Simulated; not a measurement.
Calculated with an electronic-structure code (gas phase, PBE0-D4/def2-TZVP geometries, no zero-point term in ΔE). CBS: MP2 limit from def2 TZ/QZ plus the TZ coupled-cluster correction, frozen cores. This one scheme is used for every species. DFT in def2-TZVPP. For Mg outer-core shells are correlated without core-valence functions, which leaves a few kJ/mol of doubt a bond. Each species was taken in one conformer, which may not be the lowest.

Consider the ligand exchange at a Mg–O bond: `C[O][Mg][OH]` + NH₃ → `[NH2][Mg][OH]` + CH₃OH.

```
        species  PBE-D4 energy (Eh)
 `C[O][Mg][OH]`          -390.85338
            NH₃           -56.51101
`[NH2][Mg][OH]`          -331.70904
          CH₃OH          -115.63347
```

Work out ΔE.

ΔE = (-331.70904) + (-115.63347) − (-390.85338) − (-56.51101) = 0.02188 Eh = +57.4 kJ/mol. CCSD(T)/CBS gives +62.7 kJ/mol.

Largest T1 diagnostic among the species: 0.011.

At CCSD(T), def2-SVP lies +12.6 kJ/mol from the extrapolated value and def2-TZVPP −3.1 kJ/mol. From BLYP to BHLYP (50 % exact exchange), in def2-TZVPP and without D4, ΔE moves by +3.6 kJ/mol.

Wall times of runs on species here (4 to 8 atoms): CCSD(T)/def2-SVP single point (4 runs), 0.51 to 3.7 s each; PBE0-D4/def2-TZVP vibrational analysis (4 runs), 7.5 to 79 s each. They ran on 2 threads of AMD EPYC 7R13 (where recorded). Some hosts were shared, and the program was a development build.
